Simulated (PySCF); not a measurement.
Isomers of C6H16NPSi, mass 161.079 u with the commonest isotopes. Computed with PBE0/pcSseg-1 in PySCF (dipole) on a GFN2-xTB geometry, gas phase. One conformer each, none proved a minimum here; rigid rotors.

Question: Order these by rotational constant B, largest first.
A. `[CH3:1][N:2]=[P:3]1([CH2:4][SiH3:5])[CH2:6][CH2:7][CH2:8][CH2:9]1` with N2–P3–C4–Si5 57°, N2–P3–C6–C7 -140°, P3–C6–C7–C8 36°, C6–C7–C8–C9 -51°, C7–C8–C9–P3 41°
B. `[CH3:1][CH2:2]/[C:3]([SiH3:4])=[P:5]/[N:6]([CH3:7])[CH2:8][CH3:9]` with C1–C2–C3–Si4 173°, C3–P5–N6–C7 67°, P5–N6–C8–C9 -75°
C. `[H]/[N:6]=[CH:5]\[CH2:4][C:2]([CH3:1])([CH3:3])[CH2:7][SiH2:8][PH2:9]` with C1–C2–C4–C5 -64°, C2–C4–C5–N6 116°, C1–C2–C7–Si8 -69°, C2–C7–Si8–P9 -82°, C7–Si8–P9–H -171° and -78°
D. `[CH3:1][CH2:2][P:3]1(=[NH:4])[CH2:5][CH2:6][SiH2:7][CH2:8][CH2:9]1` with C1–C2–P3–N4 -47°, C2–P3–C5–C6 175°, P3–C5–C6–Si7 -62°, C5–C6–Si7–C8 52°, C6–Si7–C8–C9 -53°
E. `[CH2:1]=[N:2][CH2:3][C:4]([CH3:5])([CH3:6])[CH2:7][SiH2:8][PH2:9]` with C1–N2–C3–C4 -134°, N2–C3–C4–C5 -60°, C3–C4–C7–Si8 53°, C4–C7–Si8–P9 169°, C7–Si8–P9–H -177° and -84°

Answer: A (873.0 MHz), D (796.8 MHz), B (748.0 MHz), C (696.4 MHz), E (650.1 MHz).

Question: Order these by dipole moment, smallest first.
A. `[CH3:1][CH2:2][P:3]1(=[NH:4])[CH2:5][CH2:6][SiH2:7][CH2:8][CH2:9]1` with C1–C2–P3–N4 -47°, C2–P3–C5–C6 175°, P3–C5–C6–Si7 -62°, C5–C6–Si7–C8 52°, C6–Si7–C8–C9 -53°
B. `[CH3:1][CH2:2]/[C:3]([SiH3:4])=[P:5]/[N:6]([CH3:7])[CH2:8][CH3:9]` with C1–C2–C3–Si4 173°, C3–P5–N6–C7 67°, P5–N6–C8–C9 -75°
C. `[CH3:1][N:2]=[P:3]1([CH2:4][SiH3:5])[CH2:6][CH2:7][CH2:8][CH2:9]1` with N2–P3–C4–Si5 57°, N2–P3–C6–C7 -140°, P3–C6–C7–C8 36°, C6–C7–C8–C9 -51°, C7–C8–C9–P3 41°
D. `[CH2:1]=[N:2][CH2:3][C:4]([CH3:5])([CH3:6])[CH2:7][SiH2:8][PH2:9]` with C1–N2–C3–C4 -134°, N2–C3–C4–C5 -60°, C3–C4–C7–Si8 53°, C4–C7–Si8–P9 169°, C7–Si8–P9–H -177° and -84°

Answer: B (1.02 D), D (1.76 D), A (2.80 D), C (3.21 D).

Question: Order these by out-of-plane moment Σ m c² = (Ia + Ib − Ic)/2, largest first.
A. `[CH3:1][N:2]=[P:3]1([CH2:4][SiH3:5])[CH2:6][CH2:7][CH2:8][CH2:9]1` with N2–P3–C4–Si5 57°, N2–P3–C6–C7 -140°, P3–C6–C7–C8 36°, C6–C7–C8–C9 -51°, C7–C8–C9–P3 41°
B. `[CH2:1]=[N:2][CH2:3][C:4]([CH3:5])([CH3:6])[CH2:7][SiH2:8][PH2:9]` with C1–N2–C3–C4 -134°, N2–C3–C4–C5 -60°, C3–C4–C7–Si8 53°, C4–C7–Si8–P9 169°, C7–Si8–P9–H -177° and -84°
C. `[CH3:1][CH2:2]/[C:3]([SiH3:4])=[P:5]/[N:6]([CH3:7])[CH2:8][CH3:9]` with C1–C2–C3–Si4 173°, C3–P5–N6–C7 67°, P5–N6–C8–C9 -75°
D. `[H]/[N:6]=[CH:5]\[CH2:4][C:2]([CH3:1])([CH3:3])[CH2:7][SiH2:8][PH2:9]` with C1–C2–C4–C5 -64°, C2–C4–C5–N6 116°, C1–C2–C7–Si8 -69°, C2–C7–Si8–P9 -82°, C7–Si8–P9–H -171° and -78°

Answer: A (94.75 u·Å²), D (90.15 u·Å²), B (81.93 u·Å²), C (39.59 u·Å²).

```json
{"SMILES": "CN=P1(C[SiH3])CCCC1", "point group": "C1", "Ia (u·Å²)": "333.06", "Ib (u·Å²)": "578.88", "Ic (u·Å²)": "722.45", "κ": "-0.58", "μa (D)": "2.21", "μb (D)": "2.32", "μc (D)": "0.18"}
{"SMILES": "[H]/N=C\\CC(C)(C)C[SiH2]P", "point group": "C1", "Ia (u·Å²)": "352.36", "Ib (u·Å²)": "725.68", "Ic (u·Å²)": "897.73", "κ": "-0.69", "μa (D)": "1.87", "μb (D)": "2.42", "μc (D)": "0.44"}
{"SMILES": "CC/C([SiH3])=P/N(C)CC", "point group": "C1", "Ia (u·Å²)": "313.45", "Ib (u·Å²)": "675.61", "Ic (u·Å²)": "909.88", "κ": "-0.64", "μa (D)": "0.89", "μb (D)": "0.14", "μc (D)": "0.48"}
{"SMILES": "C=NCC(C)(C)C[SiH2]P", "point group": "C1", "Ia (u·Å²)": "328.53", "Ib (u·Å²)": "777.43", "Ic (u·Å²)": "942.09", "κ": "-0.77", "μa (D)": "0.58", "μb (D)": "0.11", "μc (D)": "1.66"}
{"SMILES": "CCP1(=N)CC[SiH2]CC1", "point group": "C1", "Ia (u·Å²)": "234.43", "Ib (u·Å²)": "634.30", "Ic (u·Å²)": "704.27", "κ": "-0.89", "μa (D)": "0.68", "μb (D)": "1.24", "μc (D)": "2.41"}
```

Cost: 5 timed runs behind this (PBE0/pcSseg-1 NMR shielding; inputs of 25 atoms) needed 52 to 76 s of wall time each (median 74 s), on one thread of various AMD EPYC and Arm Neoverse processors (where recorded). Some hosts were shared, so the times are rough.
